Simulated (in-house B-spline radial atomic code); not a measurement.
Configurations of Bk³⁺, with energies counted from [Rn] 5f8. Level of theory: Dirac-Hartree-Fock, average of configuration, Fermi nucleus of rms radius 5.81532 fm; calculated with a B-spline radial code for spherical atoms. Energies include first-order Breit, QED and recoil terms.

Occupations are held fixed; configurations that lie above the ionisation limit could autoionise.

```json
{"configuration": "[Rn] 5f7 5g1", "E - E(ref) (eV)": "27.519", "highest orbital": "5g7/2", "its <r> (bohr)": "6.819"}
{"configuration": "[Rn] 5f7 9p1", "E - E(ref) (eV)": "28.401", "highest orbital": "9p3/2", "its <r> (bohr)": "10.46"}
{"configuration": "[Xe] 4f14 5d10 5f8 6s2 6p5 6d1", "E - E(ref) (eV)": "28.976", "highest orbital": "6d5/2", "its <r> (bohr)": "2.406"}
{"configuration": "[Rn] 5f7 6g1", "E - E(ref) (eV)": "30.179", "highest orbital": "6g7/2", "its <r> (bohr)": "10.9"}
{"configuration": "[Xe] 4f14 5d10 5f8 6s2 6p5 9s1", "E - E(ref) (eV)": "47.812", "highest orbital": "9s1/2", "its <r> (bohr)": "9.006"}
{"configuration": "[Xe] 4f14 5d9 5f8 5g1 6s2 6p6", "E - E(ref) (eV)": "154.63", "highest orbital": "5g7/2", "its <r> (bohr)": "6.819"}
{"configuration": "[Xe] 4f14 5d9 5f8 6s2 6p6 7g1", "E - E(ref) (eV)": "158.9", "highest orbital": "7g7/2", "its <r> (bohr)": "15.74"}
```

(1) Order these further configurations by energy, lowest first.
A. [Rn] 5f7 10g1
B. [Rn] 5f7 10s1
C. [Xe] 4f14 5d9 5f8 6s2 6p6 7s1
D. [Rn] 5f7 7p1
E. [Xe] 4f14 5d10 5f8 6s2 6p5 6g1

(2) How far above the reference does [Rn] 5f7 10p1 lie?

(3) How far above the reference does [Xe] 4f14 5d10 5f8 6s2 6p5 7g1 lie?

Answers

(1) D (14.973 eV), B (29.951 eV), A (34.067 eV), E (50.883 eV), C (135.46 eV).

(2) 30.726 eV; its least bound orbital is 10p3/2 with <r> = 14.85 bohr.

(3) 52.493 eV; its least bound orbital is 7g7/2 with <r> = 15.74 bohr.

Run times: 15 timed runs behind this took 2 to 7.7 s of wall time each (median 2.2 s), on one thread (processor not recorded).
